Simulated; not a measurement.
Reactions of CH₅BClFSi (`C[SiH2]B(F)Cl`).

Program: an electronic-structure code. Geometries: PBE0-D4/def2-TZVP. ΔE: electronic, gas phase. CBS: MP2 limit from def2 TZ/QZ plus the TZ coupled-cluster correction, frozen cores. This one scheme is used for every species, atoms too. Functionals use def2-TZVPP. No spin–orbit coupling; open shells (•) take unrestricted orbitals. Spin–orbit coupling would lower the free atoms: a little for B, C, Cl, F, Si. For Ga, Ge, Se outer-core shells are correlated without core-valence functions, so the limit isn't a true one: a few kJ/mol of doubt a bond, and 10 to 20 or more in all where bonds break to atoms. Scalar relativity is left out up to krypton. One conformer a species, not always the lowest.

```csv
reaction,PBE-D4 (eV),MP2/CBS(def2) (eV),ωB97M-V (eV)
`C[SiH2]B(F)Cl` + `C[Se]P` → `C[SiH2]P` + `C[Se]B(F)Cl`,-0.85,-0.95,-0.86
`C[SiH2]B(F)Cl` + `N[CH2][GeH3]` → `C[SiH2]B(N)F` + `Cl[CH2][GeH3]`,-0.51,-0.54,-0.54
`C[SiH2]B(F)Cl` + H–F → `C[SiH2]B(F)F` + HCl,-0.56,-0.52,-0.65
`C[SiH2]B(F)Cl` + `NBN` → `NB(F)Cl` + `C[SiH2]BN`,-0.28,-0.28,-0.30
`C[SiH2]B(F)Cl` + `FC(F)(F)C1=CC(C(F)(F)F)=[O+][Ga-]([F])([Cl])[O]1` → `F[B-]1(Cl)OC(C(F)(F)F)=CC(C(F)(F)F)=[O+]1` + `C[SiH2][Ga]([F])[Cl]`,-0.53,-0.40,-0.45
`C[SiH2]B(F)Cl` + `CCNC=S` → `C[SiH2]NC=S` + `CCB(F)Cl`,-1.28,-1.56,-1.49
`C[SiH2]B(F)Cl` + `O[SiH](Cl)CF` → `C[SiH2]B(O)Cl` + `FC[SiH](F)Cl`,-0.33,-0.35,-0.32
`C[SiH2]B(F)Cl` + `NBS` → `C[SiH2]BS` + `NB(F)Cl`,-0.13,-0.15,-0.14
`C[SiH2]B(F)Cl` → B• + C• + Cl• + F• + 5 H• + Si•,38.32,38.38,37.93
`C[SiH2]B(F)Cl` + H₂O → `O[SiH2]B(F)Cl` + CH₄,-0.84,-0.91,-0.92
```

Q: Give the CCSD(T)/CBS values in the same order. (An estimate is asked.)

A: Computed: -0.88, -0.54, -0.59, -0.29, -0.36, -1.46, -0.34, -0.16, 37.72, -0.89 eV.

Largest T1 diagnostic: 0.016, for `C[SiH2]NC=S`.

Wall-clock times of runs on species here (2 to 17 atoms): PBE-D4/def2-TZVPP single point (27 runs), 0.2 to 4.1 s each on 2 to 11 threads, plus one NVIDIA H100 GPU for 2 of the runs; PBE0-D4/def2-TZVP vibrational analysis (18 runs), 0.8 s to 3.2 min each on 2 to 4 threads, plus one NVIDIA H100 GPU for one of the runs. They ran on various AMD EPYC, Arm Neoverse and Intel Xeon processors (where recorded). Some hosts and some GPUs were shared with other jobs. The program was a development build.
